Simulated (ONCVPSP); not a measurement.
**niobium: ONCV pseudisation with revPBE, scalar-relativistic reference atom.**

ONCVPSP 4.0.1 was run on this input:

```
# ATOM AND REFERENCE CONFIGURATION
# atsym  z   nc   nv     iexc    psfile
  Nb 41.00    8    2  -102130      upf
#
#   n    l    f
    1    0    2.00
    2    0    2.00
    2    1    6.00
    3    0    2.00
    3    1    6.00
    3    2   10.00
    4    0    2.00
    4    1    6.00
    4    2    4.00
    5    0    1.00
#
# PSEUDOPOTENTIAL AND OPTIMIZATION
# lmax
    2
#
#   l,   rc,      ep,       ncon, nbas, qcut
    0    2.45    0.00    5    8    2.40
    1    2.00    0.20    4    7    4.00
    2    1.60    0.00    4    7    6.80
#
# LOCAL POTENTIAL
# lloc, lpopt,  rc(5),   dvloc0
    4    5    1.60    0.00
#
# VANDERBILT-KLEINMAN-BYLANDER PROJECTORs
# l, nproj, debl
    0    1    1.60
    1    2    0.90
    2    1    3.20
#
# MODEL CORE CHARGE
# icmod, fcfact, rcfact
    0    0.00    0.00
#
# LOG DERIVATIVE ANALYSIS
# epsh1, epsh2, depsh
   -2.00    5.00    0.02
#
# OUTPUT GRID
# rlmax, drl
    6.00    0.01
#
# TEST CONFIGURATIONS
# ncnf
    4
# nvcnf
#   n    l    f
    2
    4    2    4.00
    5    0    0.00
#
    2
    4    2    3.00
    5    0    0.00
#
    2
    4    2    2.00
    5    0    0.00
#
    2
    4    2    3.00
    5    0    1.00
#
```

Command:

```bash
oncvpsp.x < Nb.dat > Nb.out
```

The program printed (shortened: citation, most of the input echo, consistency checks and plot data are left out):

```
[... start of the log left out ...]
Begin loop to  construct optimized pseudo wave functions
and semi-local pseudopoentials for all angular momenta

Calculating optimized projector #   1

 for l=   0

    Fraction of norm inside rc  0.160702
    Optimizing pswf for qcut=   2.40 a_B^-1,  ecut=   2.88 Ha
    Residual kinetic energy error=  8.38D-03 Ha

    Energy error per electron        Cutoff
         Ha          eV             Ha
         0.01000     0.27211        1.81
         0.00100     0.02721       22.15
         0.00010     0.00272       27.37
         0.00001     0.00027       30.77

   Wellstate for l =  1  n =  5
     eigenvalue =   0.2000
     asymptotic potential =   0.7000
     half-point radius =  4.1587

   Wellstate for l =  1  n =  6
     eigenvalue =   1.1000
     asymptotic potential =   1.6000
     half-point radius =  4.5165

Calculating optimized projector #   1

 for l=   1

    Fraction of norm inside rc  0.094779
    Optimizing pswf for qcut=   4.00 a_B^-1,  ecut=   8.01 Ha

optimize: ERROR ps0norm > uunorm, code will stop
```

The run stopped because the continuity conditions at rc already need more norm inside rc than the all-electron wave has, so norm conservation cannot be met.

The run took about 0.47 s on one core of a shared server CPU.
